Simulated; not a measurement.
The gradient vanishes at this geometry of [HfI3]+.

```xyz
4

Hf     0.2643    -0.2522    -0.5556
I     -2.0310    -1.4324    -0.0506
I     -0.1365     2.3294    -0.8573
I      1.9032    -0.6447     1.4635
```
Charge +1, spin multiplicity 1.

Problem. Minimum or saddle, according to PBE/def2-TZVP with def2 ECPs, unrestricted?

Solution. Minimum. Harmonic wavenumbers (cm⁻¹): 48, 53, 53, 196, 232, 232. No other multiplicity that converged ends lower. At this point <S²> = 0.00. Spin–orbit coupling is left out, which matters for heavy atoms.
